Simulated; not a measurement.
# Energy profile

The step: CH₆Si ([CH3][SiH3]) + CH₄O ([CH3][OH]) → CH₆OSi ([CH3][O][SiH3]) + CH₄; bonds formed: Si1–O7, C2–H6; bonds broken: Si1–C2, H6–O7 (atoms numbered as in the saddle structure below).

Si1  (-0.895, 0.549, 0.625)
C2  (-0.248, -1.554, 0.875)
H3  (-1.049, 1.939, 0.042)
H4  (-2.170, -0.057, 0.136)
H5  (-0.864, 0.813, 2.084)
H6  (0.623, -0.552, 0.134)
O7  (0.789, 0.502, -0.140)
C8  (1.105, 0.952, -1.452)
H9  (-0.673, -2.194, 0.097)
H10  (-0.889, -1.635, 1.755)
H11  (0.715, -1.986, 1.186)
H12  (0.702, 0.269, -2.204)
H13  (0.666, 1.941, -1.588)
H14  (2.188, 1.014, -1.550)
(Å)

Electronic energies by CCSD(T) at an estimated basis limit (MP2 extrapolated from triple and quadruple zeta, plus CCSD(T) − MP2 in triple zeta), on PBE0-D4/def2-TZVP structures; C2H10OSi, singlet; no counterpoise correction. Basis: def2-TZVPP and def2-QZVPP; cores frozen in the correlated methods. Extrapolation: Hartree–Fock as exp(−7.88 √X), correlation as X^−2.97.

Q: Give the profile in eV, counted from the separated reactants. (An estimate is asked for; the value comes from the calculation.)

A: Computed:
| point | eV |
| --- | --- |
| separated: CH6Si (linked as [CH3][SiH3]; Si1, C2, H3, H4, H5, H9, H10, H11; singlet) + CH4O (linked as [CH3][OH]; H6, O7, C8, H12, H13, H14; singlet) | 0.000 |
| start structure | -0.118 |
| saddle | 1.902 |
| end structure | -1.026 |
| separated: CH6OSi (linked as [CH3][O][SiH3]; Si1, H3, H4, H5, O7, C8, H12, H13, H14; singlet) + CH4 (C2, H6, H9, H10, H11; singlet) | -0.974 |

No T1 diagnostic of these runs exceeds 0.012.

For scale, one of the runs: CCSD(T)/def2-TZVPP, 275 basis functions, launched by `dft run in.yaml --threads 8 --pin off --events-out ev --progress --plain --max-ram 19148MiB`. Time: 100 s of wall clock on 8 CPU threads of an Arm Neoverse V2; the host was shared. Peak host memory: 7.6 GiB.
